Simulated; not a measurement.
Results of a calculation; reference values are marked as such.
The fermium ion Fm2+ inside a hard spherical wall (all orbitals vanish at R), configuration held at [Rn] 5f12 and not refilled when levels cross. Code: a radial shooting solver on a logarithmic mesh with Libxc functionals. Model: scalar-relativistic Kohn-Sham, r2SCAN, spin-polarised, spherical densities, finite nucleus; open shells are filled with parallel spins first (spin-orbit coupling, left out, can overturn this in heavy ions); meta-GGA in the generalised Kohn-Sham scheme; Fermi nuclear charge, rms radius 5.89 fm (estimated from 0.836 A^(1/3) + 0.57 fm). Eigenvalues in eV for spin up, with the zero of energy where the potential of the charges vanishes at infinity; a dash marks a level that is unbound or too diffuse for the functional's potential to be trusted. A positive occupied level is held by the wall or, in an anion where self-interaction has pushed it up, behind a barrier. The pressure on the wall is -dE/dV.

\begin{tabular}{lrrrrrrrrr}
R (bohr) & E (hartree) & kinetic (hartree) & e(5d) & e(6s) & e(6p) & e(5f) & e(7s, empty) & e(6d, empty) & pressure (GPa) \\ \hline
free & -34696.2227 & 42395.523 & -154.62 & -76.465 & -40.770 & -20.353 & -14.871 & -12.585 & 0 \\
20 & -34696.2227 & 42395.523 & -154.62 & -76.465 & -40.770 & -20.353 & -14.871 & -12.585 & < 0.0001 \\
15 & -34696.2227 & 42395.523 & -154.62 & -76.465 & -40.770 & -20.353 & -14.871 & -12.585 & < 0.0001 \\
8 & -34696.2227 & 42395.523 & -154.62 & -76.465 & -40.769 & -20.352 & -14.847 & -12.572 & 0.000490 \\
6 & -34696.2222 & 42395.528 & -154.59 & -76.440 & -40.749 & -20.325 & -14.417 & -12.384 & 0.0685 \\
5 & -34696.2180 & 42395.569 & -154.43 & -76.309 & -40.635 & -20.179 & -13.084 & -11.808 & 1.02 \\
4 & -34696.1703 & 42395.976 & -153.41 & -75.493 & -39.869 & -19.244 & -7.846 & -9.488 & 19.0 \\
3.5 & -34696.0376 & 42396.972 & -151.59 & -74.062 & -38.398 & -17.569 & -0.504 & -6.149 & 90.0 \\
3 & -34695.5468 & 42400.186 & -147.11 & -70.561 & -34.414 & -13.416 & 15.807 & 1.425 & 459 \\
2.5 & -34693.6450 & 42410.826 & -136.23 & -61.661 & -23.166 & -3.120 & 54.804 & 20.066 & 2630 \\
1.5 & -34644.5781 & 42616.470 & -40.085 & 65.860 & 146.00 & 102.14 & 475.07 & 246.25 & 184000 \\
\end{tabular}

Timing: 11 timed runs behind this needed 0.35 to 0.47 s of wall time each (median 0.43 s), on one thread (processor not recorded).
